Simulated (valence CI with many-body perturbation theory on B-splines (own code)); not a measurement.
# Energy levels of Es¹⁸⁺

Calculated by valence CI with perturbative core correlation (CI+MBPT): three valence electrons over a frozen Dirac-Fock core [Xe] 4f14 5d10, radial functions for each j: 7 s, 7 p, 7 d, 7 f, 4 g, 2 h, with the one-electron correlation potential Σ1 (screened to all orders), the two-electron term Σ2, the three-electron term Σ3, Breit, model QED; selected single and double excitations, second order for the rest, scaled by the run's own slope (own B-spline code, finite nucleus).

No measured spectrum was set against this ion. As an estimate, terms of the open shell hold to a few per cent of their energy, and close levels can change places; configurations with another count of f electrons can be misplaced by thousands of cm⁻¹.

Levels 136 to 180 of 194, with energies above the lowest level, (5f5/2 6s^2) J=5/2. "Leading %" is the weight of the configuration and term that name the level; weights of strongly mixed levels are sums over their largest components and can fall short. In the jj column 3d3/2^4 stands for four electrons in 3d with j = 3/2. Lifetimes count E1, E2, E3, M1 and M2 decay at the calculated energies, and are blank where another channel may lead or the interval is too uncertain; long ones can be off by a factor of two.

```
No.  Configuration  Term     J  E (cm⁻¹)  Leading %                Leading jj  Lifetime
136         5f2 6p   4D°   3/2    699870         58  5f5/2 5f7/2 6p3/2 (95 %)   16.6 ps
137         5f2 6p   4G°   7/2    700300         39  5f5/2 5f7/2 6p3/2 (97 %)   16.6 ps
138         6s2 6d    2D   3/2    700310         94         6s^2 6d3/2 (94 %)   3.36 ps
139         5f2 6p   2I°  11/2    701220         39  5f5/2 5f7/2 6p3/2 (78 %)   17.1 ps
140         5f2 6p   2G°   7/2    702320         39  5f5/2 5f7/2 6p3/2 (85 %)   16.9 ps
141         5f2 6p   2F°   5/2    702790         30  5f5/2 5f7/2 6p3/2 (96 %)   16.6 ps
142         5f2 6p   4G°   9/2    703080         34  5f5/2 5f7/2 6p3/2 (97 %)   16.7 ps
143         5f2 6p   2G°   9/2    706880         55  5f5/2 5f7/2 6p3/2 (92 %)   17.2 ps
144         5f2 6p   2F°   5/2    708010         53  5f5/2 5f7/2 6p3/2 (82 %)   17.4 ps
145         5f2 6p   2G°   7/2    709850         35  5f5/2 5f7/2 6p3/2 (84 %)   16.4 ps
146         5f2 6p   4I°  15/2    710890         90      5f7/2^2 6p3/2 (58 %)   17.1 ps
147         5f2 6p   2S°   1/2    711170         35  5f5/2 5f7/2 6p3/2 (94 %)   16.9 ps
148         5f2 6p   4S°   3/2    711900         38  5f5/2 5f7/2 6p3/2 (49 %)   16.4 ps
149         5f2 6p   2H°  11/2    712870         41  5f5/2 5f7/2 6p3/2 (76 %)   16.7 ps
150         5f2 6p   2I°  13/2    714550         62  5f5/2 5f7/2 6p3/2 (83 %)   17.1 ps
151         5f2 6p   2G°   9/2    719060         50      5f7/2^2 6p3/2 (76 %)   16.8 ps
152         5f2 6p   4D°   7/2    719300         42  5f5/2 5f7/2 6p3/2 (80 %)   16.7 ps
153         5f2 6p   2I°  13/2    723300         55      5f7/2^2 6p3/2 (76 %)   17.1 ps
154         5f2 6p   2F°   5/2    725250         38      5f7/2^2 6p3/2 (66 %)   16.7 ps
155         5f2 6p   2P°   3/2    725250         38  5f5/2 5f7/2 6p3/2 (40 %)   16.9 ps
156         5f2 6p   2H°  11/2    725720         53      5f7/2^2 6p3/2 (92 %)   17.2 ps
157         5f2 6p   2D°   5/2    727070         36  5f5/2 5f7/2 6p3/2 (68 %)   16.4 ps
158         5f2 6p   2G°   9/2    729460         37      5f7/2^2 6p3/2 (52 %)   16.5 ps
159         5f2 6p   2P°   1/2    730480         41      5f7/2^2 6p3/2 (53 %)   16.6 ps
160         5f2 6p   2D°   3/2    730520         53  5f5/2 5f7/2 6p3/2 (75 %)   17.0 ps
161         5f2 6p   4D°   5/2    730760         32  5f5/2 5f7/2 6p3/2 (66 %)   16.4 ps
162         5f2 6p   2H°  11/2    731710         45      5f7/2^2 6p3/2 (67 %)   16.7 ps
163         5f2 6p   2F°   7/2    732780         35      5f7/2^2 6p3/2 (63 %)   16.6 ps
164         5f 6p2   4G°   5/2    734440         42  5f5/2 6p1/2 6p3/2 (87 %)   13.4 ps
165         6s2 6d    2D   5/2    736020         85         6s^2 6d5/2 (85 %)   7.70 ps
166         5f 6p2   2G°   7/2    736400         29  5f5/2 6p1/2 6p3/2 (58 %)   17.0 ps
167         5f2 6p   2K°  15/2    738490         90  5f5/2 5f7/2 6p3/2 (57 %)   17.4 ps
168         5f 6p2   4F°   3/2    741930         56  5f5/2 6p1/2 6p3/2 (96 %)   12.7 ps
169         5f2 6p   4D°   7/2    742640         42      5f7/2^2 6p3/2 (76 %)   17.1 ps
170         5f2 6p   2H°   9/2    744680         28      5f7/2^2 6p3/2 (50 %)   17.2 ps
171         5f 6p2   2F°   5/2    748080         43  5f5/2 6p1/2 6p3/2 (61 %)   20.9 ps
172         5f2 6p   2P°   3/2    749670         25      5f7/2^2 6p3/2 (44 %)   17.4 ps
173         5f2 6p   2P°   1/2    749800         79  5f5/2 5f7/2 6p3/2 (50 %)   17.1 ps
174         5f2 6p   2H°   9/2    751790         45  5f5/2 6p1/2 6p3/2 (42 %)   20.7 ps
175         5f 6p2   4D°   7/2    753460         24  5f5/2 6p1/2 6p3/2 (57 %)   15.5 ps
176         5f2 6p   4P°   5/2    753460         20      5f7/2^2 6p3/2 (62 %)   17.0 ps
177         5f 6p2   2D°   3/2    761920         30  5f5/2 6p1/2 6p3/2 (48 %)   20.1 ps
178         5f 6p2   2P°   1/2    765020         47  5f5/2 6p1/2 6p3/2 (81 %)   20.6 ps
179         5f 6p2   4F°   9/2    765190         42  5f7/2 6p1/2 6p3/2 (96 %)   13.3 ps
180         5f 6p2   2G°   7/2    767050         44  5f7/2 6p1/2 6p3/2 (74 %)   13.6 ps
```

Where two levels of one J and parity lie close, their mixing, g and order are uncertain.

Cost: the run behind this took 2.2 min of wall time on one thread of Intel Xeon at 2.3 GHz. The host was shared, so the time is rough.
